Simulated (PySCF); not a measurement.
**furfural: calculation and literature**

Numbering as in the mapped SMILES `[O:1]=[CH:2][c:3]1[cH:4][cH:5][cH:6][o:7]1`. Hydrogens are named by the atom that carries them.

Published estimates (parent shift plus substituent increments) and measurements: δ ¹H H(C6) 7.73; H(C4) 7.30; H(C5) 6.63 ppm (estimated from measurements, as parent shift plus tabulated substituent increment; solution, not stated per compound (mostly CDCl3 or CCl4); Pretsch, Buehlmann, Badertscher, Structure Determination of Organic Compounds, 4th ed. (2009)).
δ ¹⁷O O1 530.7; O7 238.1 ppm (measured; liquid, neat, 295 K; 17O NMR survey of organic solvents and oxofluorinated compounds, PMC5915748).

Computational details: structure optimised with PBE0-D3(BJ)/def2-TZVP, NMR shieldings at KT3/pcSseg-2/GIAO, in PySCF 2.14 (a single conformation, gas phase, non-relativistic Hamiltonian).

Question: How close does the calculation come?

Answer: 
Reference values: estimated from measurements, as parent shift plus tabulated substituent increment (solution, not stated per compound (mostly CDCl3 or CCl4); Pretsch, Buehlmann, Badertscher, Structure Determination of Organic Compounds, 4th ed. (2009)).
```json
{"atoms": "H(C6)", "quantity": "δ ¹H", "reference": "7.73", "computed": "7.67", "computed, scaled": "7.52"}
{"atoms": "H(C4)", "quantity": "δ ¹H", "reference": "7.30", "computed": "7.40", "computed, scaled": "7.26"}
{"atoms": "H(C5)", "quantity": "δ ¹H", "reference": "6.63", "computed": "6.69", "computed, scaled": "6.57"}
```

Reference values: measured (liquid, neat, 295 K; 17O NMR survey of organic solvents and oxofluorinated compounds, PMC5915748).
```json
{"atoms": "O1", "quantity": "δ ¹⁷O vs D2O (external)", "reference": "530.7", "computed": "–", "computed, scaled": "534.3"}
{"atoms": "O7", "quantity": "δ ¹⁷O vs D2O (external)", "reference": "238.1", "computed": "–", "computed, scaled": "257.1"}
```

Computed shifts are σ(ref) − σ with the named reference compound (TMS for H and C) calculated as an isolated molecule at the same level. The measured values may be among those fitted. Empirical linear scaling, fitted to shifts measured mostly in CDCl3 for H and C (δ vs TMS): ¹H: δ = 30.90 − 0.976σ (rms 0.16 ppm, 403 shifts, 0.17 ppm with the 5 outliers that the fit left out); ¹⁷O: δ = 284.86 − 1.036σ (rms 14.3 ppm, 98 shifts vs liquid water, solution or neat liquid). Occasional misses reach two or three times the rms, and more in compound classes unlike the fitted ones.

Question: How far are the unscaled ¹H shifts from the references?

Answer: Mean signed difference +0.03 ppm, mean absolute 0.07 ppm over 3 comparisons; the largest is +0.10 ppm at H(C4) (hydrogen on an aromatic CH).

Run time: the KT3/pcSseg-2 NMR shielding run behind this (11 atoms in its input) needed 72 s of wall time on 2 threads of AMD EPYC, with a peak memory of 1.7 GiB. The host was shared with other jobs.
